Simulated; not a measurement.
Molecule: NaOH, net charge 0, triplet state. 
Geometry from a B3LYP-D3(BJ)/def2-TZVP optimisation:
```
O
H 1 0.9821
Na 1 2.7442 2 105.32
```
Charge 0, spin multiplicity 3.

Parts of the frozen-core correlation energy in def2-SVP (hartree). Frozen orbitals: 6; correlated occupied orbitals by spin: 5 and 3; virtual: 23 and 25.

| term | value |
|---|---|
| reference (HF) | -237.12185 |
| MP2 opposite-spin | -0.11454 |
| MP2 same-spin | -0.03709 |
| CCSD correlation | -0.16647 |
| (T) | -0.00210 |
| CCSDT minus CCSD(T) | -0.00025 |
| CCSDT(Q) minus CCSD(T) | -0.00051 |
| T1 diagnostic | 0.009 |
| largest doubles amplitude | 0.042 |
| <S^2> of the reference | 2.006 |
